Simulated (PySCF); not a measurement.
Bk⁸⁷⁺ (berkelium, charge +87): Hartree-Fock from Schrödinger to Dirac-Coulomb-Breit

Occupied: 1s1/2, 2s1/2, 2p1/2, 2p3/2. Hartree-Fock calculated with PySCF 2.14 in an uncontracted even-tempered set (15 s from 28 bohr⁻², ratio 2.7; 13 p from 34 bohr⁻², ratio 2.7), Gaussian nucleus throughout. NR is non-relativistic, sf-X2C the spin-free one-electron X2C Hamiltonian, X2C adds the bare one-electron spin-orbit term, X2C-SNSO screens it by Boettger's factors, DC is four-component Dirac-Coulomb, and the Gaunt and Breit terms are added at first order (total energies over the DC spinors, levels after relaxing the spinors in that mean field). QED terms are absent. Levels marked empty are virtual spinors of this ion.

| Hamiltonian | E (hartree) | E − E(DC) (hartree) | CPU seconds |
| --- | --- | --- | --- |
| NR | -17980.6897 | 2612.4738 | 0.14 |
| sf-X2C | -20481.3539 | 111.8096 | 0.11 |
| X2C | -20581.4537 | 11.7098 | 0.11 |
| X2C-SNSO | -20576.6939 | 16.4696 | 0.11 |
| DC | -20593.1635 | 0.0000 | 5.6 |
| DC+Gaunt | -20557.4912 | 35.6723 | 9.4 |
| DC+Breit | -20560.4177 | 32.7458 | 28 |

```
   level (eV)         NR     sf-X2C        X2C   X2C-SNSO         DC   DC+Gaunt   DC+Breit
        1s1/2  -121763.3  -141907.7  -141821.2  -141825.3  -142060.2  -141468.5  -141505.5
        2s1/2   -28313.4   -34332.0   -34310.1   -34311.1   -34352.2   -34280.5   -34286.3
        2p1/2   -27804.6   -29714.5   -33673.6   -33561.1   -33604.6   -33480.2   -33490.6
        2p3/2   -27804.6   -29714.5   -28394.3   -28419.1   -28442.6   -28370.7   -28381.5
3s1/2 (empty)   -11985.0   -13929.2   -13925.1   -13925.3   -13935.3   -13915.7   -13918.3
3p1/2 (empty)   -11821.6   -12616.7   -13702.9   -13672.8   -13684.6   -13652.2   -13656.1
3p3/2 (empty)   -11821.6   -12616.7   -12241.5   -12248.6   -12253.7   -12234.6   -12238.5
```

```tsv
interval (eV)	X2C	X2C-SNSO	DC	DC+Gaunt	DC+Breit
2p3/2 − 2p1/2	5279	5142	5162	5110	5109
3p3/2 − 3p1/2	1461	1424	1431	1418	1418
```

Weight of the small component: 1s1/2 0.144, 2s1/2 0.0352, 2p1/2 0.0352, 2p3/2 0.0294, 3s1/2 0.0140, 3p1/2 0.0139, 3p3/2 0.0124.

Koopmans' value for the highest occupied level at DC+Breit: 28381.5 eV, against an ionisation energy of 28380 ± 250 eV (theoretical estimate listed by NIST; NIST Atomic Spectra Database, ionization energies); the former lacks relaxation, correlation, QED and recoil.

The whole ladder took 45 s of wall time on 1 thread of Intel(R) Xeon(R) 6975P-C (shared host), launched as `OMP_NUM_THREADS=1 python relrun2.py TASK.json OUT` (a driver that calls PySCF for each Hamiltonian).
